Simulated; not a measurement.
Problem. The table gives one normalised radial function P(r) = r R(r) of At+ in [Xe] 4f14 5d9 6s2 6p5 (r in bohr). All-electron calculation, scalar-relativistic Kohn-Sham, r2SCAN, spin-polarised, spherical densities, finite nucleus; open shells are filled with parallel spins first (spin-orbit coupling, left out, can overturn this in heavy ions); meta-GGA in the generalised Kohn-Sham scheme; Fermi nuclear charge, rms radius 5.5391 fm. Program: a radial shooting solver on a logarithmic mesh with Libxc functionals.

| r | P |
|---|---|
| 0.002278 | 0.0001 |
| 0.002652 | 0.0002 |
| 0.003087 | 0.0003 |
| 0.003594 | 0.0005 |
| 0.004184 | 0.0007 |
| 0.004832 | 0.0010 |
| 0.005625 | 0.0015 |
| 0.006548 | 0.0022 |
| 0.007623 | 0.0033 |
| 0.008874 | 0.0049 |
| 0.01025 | 0.0071 |
| 0.01193 | 0.0104 |
| 0.01389 | 0.0152 |
| 0.01617 | 0.0221 |
| 0.01882 | 0.0317 |
| 0.02174 | 0.0443 |
| 0.02531 | 0.0622 |
| 0.02946 | 0.0860 |
| 0.0343 | 0.1168 |
| 0.03993 | 0.1553 |
| 0.04612 | 0.1987 |
| 0.05369 | 0.2503 |
| 0.0625 | 0.3040 |
| 0.07276 | 0.3531 |
| 0.08471 | 0.3876 |
| 0.09861 | 0.3948 |
| 0.1139 | 0.3642 |
| 0.1326 | 0.2816 |
| 0.1543 | 0.1436 |
| 0.1797 | -0.0408 |
| 0.2092 | -0.2470 |
| 0.2416 | -0.4262 |
| 0.2812 | -0.5521 |
| 0.3274 | -0.5693 |
| 0.3811 | -0.4529 |
| 0.4437 | -0.2086 |
| 0.5124 | 0.1061 |
| 0.5966 | 0.4679 |
| 0.6945 | 0.7895 |
| 0.8085 | 1.0091 |
| 0.9412 | 1.0934 |
| 1.087 | 1.0499 |
| 1.265 | 0.9042 |
| 1.473 | 0.7039 |
| 1.715 | 0.4975 |
| 1.997 | 0.3193 |
| 2.324 | 0.1846 |
| 2.684 | 0.0987 |
| 3.125 | 0.0451 |
| 3.638 | 0.0180 |
| 4.235 | 0.0061 |
| 4.93 | 0.0017 |
| 5.694 | 0.0004 |
| 6.629 | 0.0001 |
| 7.717 | 0.0000 |

Which n and l does it have? It may be an empty orbital.

Solution. n = 5, l = 2: the number of nodes gives n - l - 1 = 2, the rise at small r (about r^(l+1), flatter next to the nucleus through relativity) gives l, and the extent must fit the shell. The curve is that of 5d up; the table hardly tells the two spins apart. 5d up: eigenvalue -55.061 eV, 2 radial nodes at r = 0.174, 0.489 bohr, <r> = 1.10 bohr, 90 % of the charge inside 1.63 bohr.

The run behind this took 0.28 s of wall time on one thread (processor not recorded).
